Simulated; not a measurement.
Molecule: CH7OSi2 (charge 0, doublet). It need not be the lowest isomer of its formula. 
Coordinates optimised at B3LYP-D3(BJ)/def2-TZVP:
```xyz
11

C     -2.5327     0.0873     0.0421
Si    -0.9303    -0.6622    -0.4363
O      0.2861     0.2577     0.1635
Si     1.8929     0.5048     0.3415
H     -3.4851    -0.3449    -0.2458
H     -2.6005     0.9935     0.6331
H     -0.8078    -0.7429    -1.9151
H     -0.8155    -2.0445     0.0970
H      2.5396     0.6522    -0.9837
H      2.5118    -0.6375     1.0545
H      2.0888     1.7420     1.1270
```
Charge 0, spin multiplicity 2.

Basis-set convergence of Hartree-Fock and MP2 correlation energies (hartree) with the program. Cores are frozen in the correlated levels unless marked. Open shells are spin-unrestricted. Spin-orbit coupling is left out. Non-relativistic.

```tsv
basis	functions	E(HF)	E(corr, MP2)
aug-cc-pV(D+d)Z	173	-694.74303	-0.52634
aug-cc-pV(T+d)Z	363	(withheld)	(withheld)
```

Question: Fill in the missing entries.

Answer: 
- aug-cc-pV(T+d)Z, E(HF): -694.81165
- aug-cc-pV(T+d)Z, E(corr, MP2): -0.63763
